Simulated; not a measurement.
Reactions of C$_{3}$H$_{6}$ClFSi, SMILES `C=C(CCl)[SiH2]F`.

Computed with an electronic-structure code on PBE0-D4/def2-TZVP structures; ΔE is electronic, products minus reactants. CBS: MP2 limit from def2 TZ/QZ plus the TZ coupled-cluster correction, frozen cores. This one scheme is used for every species. def2 core potentials past Kr. For Te outer-core shells are correlated without core-valence functions, which leaves a few kJ/mol of doubt a bond. Each species was taken in one conformer, which may not be the lowest.

Task: Order these by ΔE at CCSD(T)/CBS, lowest first. (An estimate is asked.)
A. `C=C(CCl)[SiH2]F` + `CO[SiH2]S` → `CO[SiH2]S[SiH2]F` + `C=CCCl`
B. `C=C(CCl)[SiH2]F` + `C=N` → `C=N[SiH2]F` + `C=CCCl`
C. `C=C(CCl)[SiH2]F` + `C#CO` → `C#CO[SiH2]F` + `C=CCCl`
D. `C=C(CCl)[SiH2]F` + `N[SiH2][SiH3]` → `F[SiH2]N[SiH2][SiH3]` + `C=CCCl`
E. `C=C(CCl)[SiH2]F` + H₂Te → `F[SiH2][TeH]` + `C=CCCl`

Result: C (-102.9 kJ/mol), D (-79.2 kJ/mol), A (-69.6 kJ/mol), E (-58.1 kJ/mol), B (-48.4 kJ/mol).

Largest T1 diagnostic: 0.013, for `C#CO`.

Wall times of runs on species here: PBE0-D4/def2-TZVP vibrational analysis (8 runs), 1.5 s to 4.3 min each. They ran on 2 to 4 threads of various AMD EPYC, Arm Neoverse and Intel Xeon processors (where recorded), plus one NVIDIA H100 GPU for one of the runs. Some shared hosts and GPUs; development build.
